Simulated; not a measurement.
H3AlGe, SMILES `[AlH2][GeH]` (charge 0, multiplicity 1).

Z-matrix (Å, degrees):
```
Al
H 1 1.5975
H 1 1.5975 2 118.10
Ge 1 2.5170 2 120.86 3 175.48
H 4 1.6155 1 77.19 2 -87.64
```
Charge 0, spin multiplicity 1.

Task: Give the natural occupations of the active orbitals, the CASSCF energy and the corrected energy for frozen-core SC-NEVPT2@CASSCF(2e,2o)/cc-pVTZ // PBE0-D3(BJ)/def2-TZVP.

Result: 
```yaml
natural_occupations: 1.93, 0.07
CASSCF energy: -2319.0388 Ha
corrected_energy: -2319.2736 Ha
```
